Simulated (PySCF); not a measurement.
Series HO-SiH2-X: substituent effects in the neutral molecules, with no proton removed. Gas-phase values, no solvent. One relaxed conformer stands for each flexible species; it need not be the lowest. Strings in code marks are SMILES.

The HOMO–LUMO gap from two functionals at the same geometries (CAM-B3LYP-D3(BJ)/def2-TZVPD), both in PySCF: PBE-D3(BJ)/def2-TZVPD and TPSSh-D3(BJ)/def2-TZVPD. 

| species | PBE-D3(BJ)/def2-TZVPD (eV) | TPSSh-D3(BJ)/def2-TZVPD (eV) |
|---|---|---|
| X = methyl, parent (`C[SiH2]O` (C–Si–O–H torsion 71°)) | 6.22 | 7.39 |
| X = bromo, parent (`O[SiH2]Br` (H–O–Si–Br torsion 58°)) | 6.05 | 7.17 |
| X = iodo, parent (`O[SiH2]I` (H–O–Si–I torsion 54°)) | 5.28 | 6.32 |
| X = dimethylamino, parent (`CN(C)[SiH2]O` (C–N–Si–O torsion 94°, N–Si–O–H torsion -68°)) | 4.57 | 5.60 |
| X = silyl, parent | 5.20 | 6.33 |
| X = vinyl, parent | 5.36 | 6.43 |
| X = carbamoyl, parent | 4.32 | 5.51 |
| X = isocyano, parent | 5.53 | 6.95 |
| X = cyanomethyl, parent | 6.34 | 7.47 |
| X = propynyl, parent (`[SiH2](O)C#CC`) | 5.30 | 6.35 |

Over these rows, drawn at random from the members with no instability flagged (it was tested for open shells, ions and some series alone), PBE minus TPSSh-D3(BJ): mean -1.14 eV, from -1.42 eV to -1.03 eV.
